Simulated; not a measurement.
# A basis-limit estimate, worked out

An elementary step of C2H7BO2, singlet (C₂H₇BO₂ ([CH3][CH2][B]([OH])[OH]) → BH₃O₂ ([OH][BH][OH]) + C₂H₄ (C=C); bonds formed: B1–H4; bonds broken: B1–C2, C3–H4). “Start” is the structure reached by relaxing down from the saddle towards the reactants; PBE0-D4/def2-TZVP structures. The saddle:

```
12
angstrom
B -0.5761 0.0332 0.3016
C 1.1317 -0.4371 -0.1613
C 0.6979 0.5989 -0.9647
H -0.8898 0.9797 -0.4821
O -0.5654 0.6230 1.5935
O -1.3152 -1.1488 0.0001
H 1.0725 -1.4568 -0.5135
H 1.7583 -0.2227 0.6929
H 0.3191 0.4057 -1.9611
H 0.9903 1.6223 -0.7621
H -0.3680 -0.0367 2.2614
H -2.2550 -0.9606 -0.0047
```

Basis: def2-TZVPP and def2-QZVPP; cores frozen in the correlated methods.

Energies in eV:

| quantity | saddle | start |
| --- | --- | --- |
| Hartree–Fock, triple zeta (X = 3) | -6920.59855 | -6924.11460 |
| Hartree–Fock, quadruple zeta (X = 4) | -6920.92391 | -6924.44642 |
| MP2 correlation, X = 3 | -25.82238 | -25.31840 |
| MP2 correlation, X = 4 | -27.66024 | -27.16616 |
| CCSD(T) correlation, X = 3 | -27.69228 | -27.19991 |

Task: Work out the barrier at the basis limit: extrapolate Hartree–Fock as E(X) = E∞ + A exp(−7.88 √X) and the MP2 correlation as E(X) = E∞ + B X^−2.97 (the exponents that Neese and Valeev fitted for def2-TZVPP and QZVPP), then add CCSD(T) − MP2 in triple zeta.

Result: Each step is linear, so take the differences first (saddle − start): Hartree–Fock 3.51605 (X = 3) and 3.52251 (X = 4); MP2 correlation -0.50398 and -0.49408; CCSD(T) correlation -0.49237.
Two points give E∞ = E(4) + w [E(4) − E(3)], with w = 1/(exp(7.88 (2 − √3)) − 1) = 0.1377 for Hartree–Fock and w = 1/((4/3)^2.97 − 1) = 0.7407 for the correlation.
Hartree–Fock: 3.52251 + 0.1377 × 0.00646 = 3.5234 eV.
MP2 correlation: -0.49408 + 0.7407 × 0.00990 = -0.4867 eV.
CCSD(T) − MP2: -0.49237 − (-0.50398) = 0.0116 eV.
Sum: 3.5234 + (-0.4867) + 0.0116 = 3.0483 eV, or 70.30 kcal/mol. Plain CCSD(T) in triple zeta gives 3.0237 eV, so the larger basis shifts the result by 0.0246 eV.

T1 diagnostic: at most 0.013.

Labels in which every atom is bracketed show which atoms are joined, not bond orders.

For scale, one of the runs: CCSD(T)/def2-TZVPP, 253 basis functions (an equivalent command: `dft run in.yaml --threads 4`). Hardware: 4 CPU threads, shared host. Wall time 2.9 min; peak host memory 6 GiB.
